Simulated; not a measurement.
Input:

Input:
```yaml
crystal:
  periodic: [false, false, false]
  atoms:
    - {symbol: N, position_ang: [-0.00000000, -0.00000000, -1.04500128]}
    - {symbol: Si, position_ang: [0.00000000, 0.00000000, 0.52250064]}
basis:
  gaussian:
    orbitals: def2-TZVP
hamiltonian:
  xc: {name: PBE0}
magnetization: {spin_polarized: true, initial_magnetization: 1}
```

Question: Predict the final energy.

Answer: -343.95691 Eh (PBE0/def2-TZVP). The basis has 68 functions.
